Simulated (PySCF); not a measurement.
GeH4Se. Atoms are numbered in the order given.

```xyz
6

Ge    -0.0020    -1.1699     0.0000
Se     0.0423     1.2086     0.0000
H     -0.7118    -1.6932    -1.2587
H      1.4742    -1.5892     0.0000
H     -0.7118    -1.6932     1.2587
H     -1.4255     1.3186     0.0000
```

Geometry optimised at B3LYP-D3(BJ)/def2-TZVP.

Level of theory: r2SCAN/def2-TZVPD (PySCF).

Atomic charges (e):

```
atom  meta-Löwdin    IAO
----  -----------  -----
Ge1          0.29   0.38
Se2         -0.23  -0.23
H3          -0.05  -0.08
H4          -0.04  -0.07
H5          -0.05  -0.08
H6           0.08   0.07
```
